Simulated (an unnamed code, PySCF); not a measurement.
Dimer: CHN (SMILES C#N) (first 3 atoms) with GeH4 (SMILES [GeH4]); geometry from B3LYP-D3(BJ)/def2-TZVP, rigid monomers moved along the line of their centres of mass till H3···H8 is 2.03 Å.
(charge 0, multiplicity 1):
```xyz
8

C     -0.15556    -0.04077     0.51889
N     -0.30974     0.43186    -0.51399
H     -0.01173    -0.47753     1.48292
Ge     0.10248     0.01370     4.50151
H     -0.54879     1.24846     3.86293
H     -0.81265    -0.56390     5.58767
H      1.46739     0.38511     5.09344
H      0.30904    -1.05306     3.40766
```

Quantity: the interaction energy.

Monomers are frozen at their geometry in the pair; levels with a basis set take the counterpoise correction.

Cores are frozen in the correlated methods. Filled d and f shells under p-block atoms count as core. CBS: X⁻³ extrapolation of the correlation energy, Hartree–Fock from the larger set.

Codes used: the unnamed code with Gaussian orbitals; PySCF for the dispersion terms. Values without a source in brackets are computed.

Costs are ratios of core time to PBE/def2-TZVPPD (roughly 10 s), for whole runs (searches for the state included, and forces where a run took them) on one shared machine, so rough; each difference counts from -0.49 kcal/mol (MP2/CBS(aug-cc-pVDZ, aug-cc-pVTZ) + ΔCCSD(T)/aug-cc-pVDZ, a level with limits of its own).

```tsv
level	basis functions	cost	difference (kcal/mol)
PBE/def2-TZVPPD	213	×1	0.23
PBE-D3(BJ)/def2-TZVPPD	213	×1	-0.50
MP2/aug-cc-pVTZ	266	×1	0.06
PBE0/def2-TZVPPD	213	×1	0.34
PBE0-D3(BJ)/def2-TZVPPD	213	×1	-0.37
B3LYP/def2-TZVPPD	213	×1	0.82
B3LYP-D3(BJ)/def2-TZVPPD	213	×1	-0.38
r2SCAN/def2-TZVPPD	213	×2	0.47
r2SCAN-D3(BJ)/def2-TZVPPD	213	×2	0.17
wB97X-V/def2-TZVPPD	213	×3	0.08
CCSD(T)/aug-cc-pVDZ	127	×3	0.35
wB97M-V/def2-TZVPPD	213	×3	0.08
```
